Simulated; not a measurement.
Series CpMo(NO)2X: PBE0-D4/def2-TZVP single points on relaxed structures, gas phase. Core potentials for Mo, no spin–orbit coupling. Binding counts from free atoms in the multiplicity of their measured ground term, without zero-point energy. Singlets are spin-restricted. Sets without diffuse functions give affinities that are too small. A dash marks a value that wasn't run or was left out as unsound. The structures are stationary points that may keep the symmetry of their start. Remarks come from the PBE and PBE0 runs and from stability tests at other levels; not every state was tested. A HOMO above zero means that the electron is unbound at that level and held by the basis, or that self-interaction error raises the level; the energy of removing that electron tells which.

```csv
species,atoms,state,geometry,HOMO (eV),LUMO (eV),gap (eV),vertical IE (eV),vertical EA (eV),binding per atom (eV),lowest of the spins relaxed,point group (within 0.1 Å),remarks
MoCp(NO)2F (C5H5FMoN2O2),16,singlet,PBE-D4/def2-SVP,-6.44,-3.01,3.44,8.14,1.51,4.69,"singlet, of singlet/triplet",Cs,"restricted SCF unstable in HF, HOMO above zero (-1 doublet), spin-contaminated (⟨S²⟩ up to 0.91) (-1 doublet)"
MoCp(NO)2H (C5H6MoN2O2),16,singlet,PBE0-D4/def2-SVP,-6.38,-2.71,3.67,8.05,–,4.59,"singlet, of singlet/triplet",Cs,"spin-contaminated (⟨S²⟩ up to 0.85) (+1 doublet), spin-contaminated (⟨S²⟩ up to 2.17) (triplet)"
MoCp(NO)2(CN) (C6H5MoN3O2),17,singlet,PBE-D4/def2-SVP,-7.05,-3.54,3.50,8.62,2.13,4.87,"singlet, of singlet/triplet",Cs,"restricted SCF unstable in HF, HOMO above zero (-1 doublet), spin-contaminated (⟨S²⟩ up to 0.88) (-1 doublet), spin-contaminated (⟨S²⟩ up to 2.15) (triplet)"
```

The gap (eV) runs from 3.44 (MoCp(NO)2F) to 3.67 (MoCp(NO)2H). The vertical IE (eV) runs from 8.05 (MoCp(NO)2H) to 8.62 (MoCp(NO)2(CN)).

Wall time of the runs, where recorded: PBE0-D4/def2-TZVP single point (11 runs, 16 to 17 atoms), 3.6 s to 2.3 min each on 2 to 4 threads, plus one NVIDIA H100 GPU for 8 of the runs; PBE-D4/def2-SVP relaxation (2 runs, 16 to 17 atoms), 17 to 18 s each on one NVIDIA H100 GPU, with 2 threads; PBE0-D4/def2-SVP relaxation (16 atoms), 42 s on 4 threads. They ran on 2 to 4 threads of AMD EPYC 7R13 or Arm Neoverse V2, plus one NVIDIA H100 GPU for 10 of the runs. This isn't a like-for-like benchmark. The hosts and some GPUs were shared, so the times are rough. The program was a development build.
